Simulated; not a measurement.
C9H28Si13, a nanocrystal cut from zinc blende SiC (hydrogen-capped). The state is a triplet with charge 0. Geometry PBE-D4/def2-SVP, that of the neutral singlet; atoms count from 1.

Cartesian coordinates in Å:
```
Si -0.798 2.378 2.217
Si 2.088 1.223 2.314
Si -2.076 3.188 -0.510
Si -3.114 0.679 1.025
Si -0.224 -0.470 1.105
Si -2.544 -2.175 -0.072
Si -1.495 0.321 -1.612
Si 0.343 -3.331 0.023
Si 0.823 2.021 -0.418
Si 3.727 0.867 -0.317
Si 1.393 -0.835 -1.516
Si 2.659 -1.632 1.216
Si -0.931 -2.549 -2.716
C -2.401 2.431 1.200
C 0.474 1.294 1.312
C 3.341 0.132 1.391
C -0.810 2.079 -1.388
C -1.854 -0.414 0.113
C 1.047 -1.575 0.209
C -1.267 -3.247 -0.982
C -0.236 -0.797 -2.493
C 2.098 0.915 -1.291
H -0.242 3.770 2.391
H -1.069 1.808 3.587
H 1.812 0.653 3.683
H 2.637 2.618 2.488
H -1.538 4.591 -0.370
H -3.356 3.256 -1.307
H -3.402 0.095 2.386
H -4.407 0.715 0.248
H -0.502 -1.050 2.471
H -2.833 -2.754 1.291
H -3.838 -2.132 -0.846
H -2.778 0.371 -2.407
H 0.076 -3.918 1.386
H 1.352 -4.208 -0.676
H 1.376 3.418 -0.268
H 4.295 2.257 -0.175
H 4.744 0.017 -1.037
H 2.399 -1.701 -2.236
H 2.387 -2.222 2.577
H 3.662 -2.514 0.515
H -2.205 -2.510 -3.522
H 0.061 -3.418 -3.449
H -3.142 3.061 1.742
H 4.279 0.090 1.989
H -0.604 2.505 -2.396
H -1.676 -4.278 -1.078
H -0.030 -0.366 -3.500
H 2.300 1.344 -2.300
```

Single mean-field runs in def2-TZVP are fitted with def2-universal-jkfit. At PBE0-D4/def2-TZVP a singlet of charge 0 lies 5.55 eV below the triplet at the same geometry.

**Question.** Estimate the Mulliken populations of the heavy atoms from the PBE0/def2-TZVP orbitals of the program.

**Answer.** 
```json
{"atom": "Si1", "charge (e)": "0.00", "spin (α − β)": "0.10"}
{"atom": "Si2", "charge (e)": "0.00", "spin (α − β)": "0.12"}
{"atom": "Si3", "charge (e)": "0.07", "spin (α − β)": "0.07"}
{"atom": "Si4", "charge (e)": "0.00", "spin (α − β)": "0.11"}
{"atom": "Si5", "charge (e)": "-0.40", "spin (α − β)": "0.26"}
{"atom": "Si6", "charge (e)": "0.00", "spin (α − β)": "0.11"}
{"atom": "Si7", "charge (e)": "-0.07", "spin (α − β)": "0.10"}
{"atom": "Si8", "charge (e)": "0.00", "spin (α − β)": "0.10"}
{"atom": "Si9", "charge (e)": "-0.07", "spin (α − β)": "0.10"}
{"atom": "Si10", "charge (e)": "0.08", "spin (α − β)": "0.07"}
{"atom": "Si11", "charge (e)": "-0.07", "spin (α − β)": "0.10"}
{"atom": "Si12", "charge (e)": "0.00", "spin (α − β)": "0.12"}
{"atom": "Si13", "charge (e)": "0.07", "spin (α − β)": "0.07"}
{"atom": "C14", "charge (e)": "-0.26", "spin (α − β)": "-0.01"}
{"atom": "C15", "charge (e)": "0.18", "spin (α − β)": "0.03"}
{"atom": "C16", "charge (e)": "-0.26", "spin (α − β)": "-0.01"}
{"atom": "C17", "charge (e)": "-0.12", "spin (α − β)": "0.05"}
{"atom": "C18", "charge (e)": "0.18", "spin (α − β)": "0.07"}
{"atom": "C19", "charge (e)": "0.18", "spin (α − β)": "0.03"}
{"atom": "C20", "charge (e)": "-0.26", "spin (α − β)": "-0.01"}
{"atom": "C21", "charge (e)": "-0.12", "spin (α − β)": "0.04"}
{"atom": "C22", "charge (e)": "-0.12", "spin (α − β)": "0.01"}
```
Mulliken values depend strongly on the basis.

**Question.** Where does the spin sit?

**Answer.** Summed by element: Si 1.44, C 0.20, H 0.36, of 2 unpaired in all. Largest on single atoms: Si5 0.26, Si2 0.12, Si12 0.12.

**Question.** And the Mayer bond orders between heavy atoms (over 0.3)?

**Answer.** Si1–C14 0.94 (1.90 Å); Si1–C15 0.87 (1.90 Å); Si2–C15 0.82 (1.90 Å); Si2–C16 0.95 (1.90 Å); Si3–C14 0.95 (1.90 Å); Si3–C17 0.93 (1.90 Å); Si4–C14 0.95 (1.90 Å); Si4–C18 0.86 (1.90 Å); Si5–C15 0.84 (1.91 Å); Si5–C18 0.78 (1.91 Å); Si5–C19 0.85 (1.91 Å); Si6–C18 0.86 (1.90 Å); Si6–C20 0.95 (1.90 Å); Si7–C17 0.92 (1.90 Å); Si7–C18 0.87 (1.91 Å); Si7–C21 0.92 (1.90 Å); Si8–C19 0.87 (1.90 Å); Si8–C20 0.94 (1.90 Å); Si9–C15 0.86 (1.91 Å); Si9–C17 0.88 (1.90 Å); Si9–C22 0.93 (1.90 Å); Si10–C16 0.95 (1.90 Å); Si10–C22 0.92 (1.90 Å); Si11–C19 0.86 (1.91 Å); Si11–C21 0.88 (1.90 Å); Si11–C22 0.93 (1.90 Å); Si12–C16 0.95 (1.90 Å); Si12–C19 0.82 (1.90 Å); Si13–C20 0.95 (1.90 Å); Si13–C21 0.93 (1.90 Å).
